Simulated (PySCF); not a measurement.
Constitutional and geometric isomers with formula C2H8OSi. Isolated molecules, 0 K electronic values unless said otherwise. One relaxed conformer stands for each flexible species; it need not be the lowest. Strings in code marks are SMILES.

Computed with r2SCAN-D4/def2-TZVP run with PySCF. Delta-SCF ions had no search for a lower state. Excitations are Tamm–Dancoff values on a coarser integration grid. The basis has no diffuse functions, so Rydberg states are missing or too high.

```json
[
 {"species": "`C[C@@H](O)[SiH3]` (Si–C–O–H torsion 178°)", "vertical ionisation energy (Delta-SCF) (eV)": "10.02", "S1 oscillator strength": "0.008", "S1–T1 gap (TDA) (eV)": "0.30"},
 {"species": "`C[SiH2]CO` (C–Si–C–O torsion 173°, Si–C–O–H torsion -54°)", "vertical ionisation energy (Delta-SCF) (eV)": "9.52", "S1 oscillator strength": "0.002", "S1–T1 gap (TDA) (eV)": "0.46"},
 {"species": "`OCC[SiH3]` (H–O–C–C torsion -62°, O–C–C–Si torsion -49°)", "vertical ionisation energy (Delta-SCF) (eV)": "10.01", "S1 oscillator strength": "___", "S1–T1 gap (TDA) (eV)": "0.31"},
 {"species": "`C[SiH](C)O` (C–Si–O–H torsion 68°)", "vertical ionisation energy (Delta-SCF) (eV)": "___", "S1 oscillator strength": "0.011", "S1–T1 gap (TDA) (eV)": "___"}
]
```

Question: Complete the blanks.

Answer: 
- `OCC[SiH3]` (H–O–C–C torsion -62°, O–C–C–Si torsion -49°), S1 oscillator strength: 0.017
- `C[SiH](C)O` (C–Si–O–H torsion 68°), vertical ionisation energy (Delta-SCF) (eV): 10.09
- `C[SiH](C)O` (C–Si–O–H torsion 68°), S1–T1 gap (TDA) (eV): 0.42
